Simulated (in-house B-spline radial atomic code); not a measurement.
The outermost shell (largest non-relativistic mean radius) with and without relativity; Dirac values are averaged over j. Computed with a B-spline radial code for spherical atoms: non-relativistic Hartree-Fock and Dirac-Hartree-Fock, averages of the configuration (point nuclei without relativity, finite nuclei with it).

| ion | configuration | outermost shell | radius non-relativistic (bohr) | radius Dirac (bohr) | radius change (%) | level non-relativistic (eV) | level Dirac (eV) | spin-orbit splitting (eV) |
| --- | --- | --- | --- | --- | --- | --- | --- | --- |
| Fr | [Rn] 7s1 | 7s | 6.6297 | 5.9221 | -10.674 | -3.209 | -3.6112 | - |
| Ra | [Rn] 7s2 | 7s | 5.5739 | 5.0328 | -9.707 | -4.048 | -4.5233 | - |
| Ac | [Rn] 6d1 7s2 | 7s | 5.2341 | 4.6016 | -12.084 | -4.381 | -5.1857 | - |
| Th | [Rn] 6d2 7s2 | 7s | 4.9838 | 4.3065 | -13.59 | -4.647 | -5.6993 | - |
| Pa | [Rn] 5f2 6d1 7s2 | ? | ? | ? | ? | ? | ? | ? |
| U | [Rn] 5f3 6d1 7s2 | 7s | 5.0503 | 4.3415 | -14.034 | -4.537 | -5.506 | - |
| Np | [Rn] 5f4 6d1 7s2 | 7s | 4.999 | 4.2722 | -14.539 | -4.583 | -5.6016 | - |
| Pu | [Rn] 5f6 7s2 | ? | ? | ? | ? | ? | ? | ? |
| Am | [Rn] 5f7 7s2 | 7s | 5.1311 | 4.4028 | -14.194 | -4.399 | -5.2049 | - |
| Cm | [Rn] 5f7 6d1 7s2 | 7s | 4.8621 | 4.0816 | -16.053 | -4.712 | -5.8968 | - |
| Bk | [Rn] 5f9 7s2 | 7s | 5.0462 | 4.2911 | -14.963 | -4.473 | -5.3401 | - |
| Cf | [Rn] 5f10 7s2 | 7s | 5.0067 | 4.2373 | -15.367 | -4.508 | -5.4089 | - |
| Es | [Rn] 5f11 7s2 | 7s | 4.9689 | 4.1843 | -15.791 | -4.542 | -5.4788 | - |
| Fm | [Rn] 5f12 7s2 | 7s | 4.9327 | 4.1322 | -16.228 | -4.575 | -5.5498 | - |
| Md | [Rn] 5f13 7s2 | 7s | 4.8978 | 4.0807 | -16.684 | -4.607 | -5.6223 | - |
| No | [Rn] 5f14 7s2 | 7s | 4.8642 | 4.0298 | -17.153 | -4.639 | -5.6962 | - |
| Lr | [Rn] 5f14 7s2 7p1 | 7p | 5.2528 | 5.2835 | 0.58434 | -4.155 | -3.8426 | 0.96421 |
| Rf | [Rn] 5f14 6d2 7s2 | 7s | 4.4116 | 3.4545 | -21.693 | -5.253 | -7.4442 | - |
| Db | [Rn] 5f14 6d3 7s2 | 7s | 4.2608 | 3.2784 | -23.057 | -5.473 | -8.0771 | - |
| Sg | [Rn] 5f14 6d4 7s2 | 7s | 4.1352 | 3.129 | -24.332 | -5.664 | -8.6771 | - |
| Bh | [Rn] 5f14 6d5 7s2 | 7s | 4.0274 | 2.998 | -25.559 | -5.833 | -9.2628 | - |
| Hs | [Rn] 5f14 6d6 7s2 | 7s | 3.9331 | 2.8806 | -26.759 | -5.985 | -9.8456 | - |
| Mt | [Rn] 5f14 6d7 7s2 | ? | ? | ? | ? | ? | ? | ? |
| Ds | [Rn] 5f14 6d9 7s1 | 7s | 4.117 | 2.7152 | -34.05 | -5.393 | -10.841 | - |
| Rg | [Rn] 5f14 6d10 7s1 | 7s | 4.0523 | 2.6217 | -35.303 | -5.470 | -11.432 | - |
| Cn | [Rn] 5f14 6d10 7s2 | 7s | 3.6437 | 2.4988 | -31.421 | -6.481 | -12.276 | - |
| Fl | [Rn] 5f14 6d10 7s2 7p2 | 7p | 3.7465 | 3.552 | -5.1924 | -6.172 | -6.5675 | 4.6598 |
| Mc | [Rn] 5f14 6d10 7s2 7p3 | 7p | 3.4238 | 3.241 | -5.3389 | -7.304 | -7.9545 | 6.2674 |
| Lv | [Rn] 5f14 6d10 7s2 7p4 | 7p | 3.1789 | 3.008 | -5.3738 | -8.434 | -9.352 | 7.9807 |
| Ts | [Rn] 5f14 6d10 7s2 7p5 | 7p | 2.9825 | 2.8222 | -5.3754 | -9.574 | -10.781 | 9.8208 |
| Og | [Rn] 5f14 6d10 7s2 7p6 | 7p | 2.8203 | 2.6692 | -5.36 | -10.731 | -12.252 | 11.804 |

Q: Fill in the row of Pa.

A: outermost shell: 7s; radius non-relativistic (bohr): 5.1054; radius Dirac (bohr): 4.4156; radius change (%): -13.512; level non-relativistic (eV): -4.489; level Dirac (eV): -5.41.

Q: Fill in the row of Pu.

A: outermost shell: 7s; radius non-relativistic (bohr): 5.1773; radius Dirac (bohr): 4.4608; radius change (%): -13.839; level non-relativistic (eV): -4.360; level Dirac (eV): -5.1388.

Q: Fill in the row of Mt.

A: outermost shell: 7s; radius non-relativistic (bohr): 3.8493; radius Dirac (bohr): 2.7739; radius change (%): -27.937; level non-relativistic (eV): -6.124; level Dirac (eV): -10.431.

Run times: 62 timed runs behind this took 0.1 to 3.8 s of wall time each (median 1.1 s), on one thread (processor not recorded).
